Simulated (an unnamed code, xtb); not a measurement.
# Relaxing a trial structure of CBFO

The starting geometry of this gas-phase singlet has its atoms placed at random.

```yaml
atoms:
  - { symbol: C, position_ang: [-0.2933, 1.0095, -0.1808] }
  - { symbol: B, position_ang: [-0.3887, -0.9753, 0.0875] }
  - { symbol: F, position_ang: [1.1042, 0.7309, -0.5629] }
  - { symbol: O, position_ang: [-1.6278, 0.9701, -0.2141] }
```

**Question.** One run relaxed it with r2SCAN-D4/def2-SVP. What is a likely outcome?

**Answer.** It ends as `[B]C(=O)F`. Distances that change by over a tenth: C1–O4 (1.34 → 1.20 Å). Contacts that close: C1–B2 (2.01 → 1.63 Å).

The energy falls by 5.35 eV over 13 steps:

| step | E − E(last) (eV) |
| --- | --- |
| 1 | 5.349 |
| 2 | 2.883 |
| 4 | 0.518 |
| 5 | 0.430 |
| 6 | 0.209 |
| 8 | 0.015 |
| 9 | 0.013 |
| 10 | 0.001 |
| 12 | 0.000 |
| 13 | 0.000 |

Final geometry (Å):

```xyz
4

C    -0.2750    0.5259   -0.2504
B    -0.5032   -1.0011    0.2585
F     0.8814    1.0780   -0.6182
O    -1.3088    1.1326   -0.2602
```

From the same start GFN2-xTB ends elsewhere, at `FC1=BO1`.

From so rough a start the end depends on the optimiser's path, so another program may land elsewhere. No frequencies were run, so the end isn't proven a minimum. Run with the unnamed code, 9 s on 2 threads of Arm Neoverse V2, with other jobs on the host.
